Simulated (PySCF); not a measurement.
This PySCF input asks for the NMR shieldings of SMILES PB1CCC[C@@H](Br)C1, C5H11BBrP; the geometry comes from GFN2-xTB.

```python
import basis_set_exchange as bse
import numpy as np
from pyscf import gto, dft
from pyscf.prop import nmr

atoms = """
P     2.795340   -0.769121   -1.066701
B     1.104589   -0.342074   -0.362565
C    -0.002034   -1.448773   -0.160564
C    -1.436389   -0.929309   -0.327788
C    -1.637623    0.396939    0.403935
C    -0.738829    1.461448   -0.199932
Br   -1.187527    3.225140    0.606287
C     0.737804    1.156991   -0.005204
H     3.586494    0.031296   -0.265313
H     3.035601   -1.938179   -0.370693
H     0.144304   -2.320466   -0.804457
H     0.105906   -1.822993    0.865099
H    -2.151117   -1.662985    0.050695
H    -1.644846   -0.785252   -1.390794
H    -1.401885    0.276483    1.464214
H    -2.682718    0.704586    0.324584
H    -0.965344    1.590973   -1.260658
H     0.985273    1.295025    1.055211
H     1.343196    1.889523   -0.547655
"""
names = dict.fromkeys(["P", "B", "C", "Br", "H"], "pcSseg-1")
basis = {el: gto.basis.parse(bse.get_basis(n, elements=[el], fmt="nwchem")) for el, n in names.items()}
mol = gto.M(atom=atoms, basis=basis, charge=0, verbose=0)
mf = dft.RKS(mol, xc="PBE0")
mf.grids.level = 2
mf.grids.alignment = dft.numint.BLKSIZE   # the property module wants whole blocks of grid points
mf.conv_tol = 1e-9
mf.kernel()

calc = nmr.RKS(mf)   # GIAO
C = mf.mo_coeff
Co = C[:, mf.mo_occ > 0]
resp = mf.gen_response(singlet=True, hermi=2)
def vind(x):   # induced exchange potential for any number of trial vectors
    d = np.einsum("pi,xij,qj->xpq", C, 2 * x.reshape(-1, C.shape[1], Co.shape[1]), Co, optimize=True)
    return np.einsum("xpq,pi,qj->xij", resp(d - d.transpose(0, 2, 1)), C, Co, optimize=True).ravel()
mo1, _ = nmr.rhf.solve_mo1(calc, with_cphf=vind)
sigma = calc.kernel(mo1)
for i, s in enumerate(sigma):   # ppm
    print("%2d %-2s %9.2f" % (i, mol.atom_pure_symbol(i), np.trace(s) / 3))
```

**Question.** What are the results?

**Answer.** 
```
 0 P     525.43
 1 B       4.98
 2 C     157.46
 3 C     157.03
 4 C     143.28
 5 C     117.89
 6 Br   2003.46
 7 C     140.73
 8 H      29.37
 9 H      29.36
10 H      29.71
11 H      30.62
12 H      29.68
13 H      30.31
14 H      29.81
15 H      29.31
16 H      27.59
17 H      29.88
18 H      28.79
```

These numbers come from an equivalent density-fitted implementation of the same equations, which agrees with the script to about 0.01 ppm for H and up to a few tenths of a ppm for heavy atoms, so last digits may differ.

Relativistic effects, spin–orbit coupling among them, are left out; they matter for Br and for the light atoms bonded to it.

Size and cost of the density-fitted run: 222 basis functions, 54 s wall time on 1 thread of an Arm Neoverse V1, shared host; peak memory 1.1 GiB.
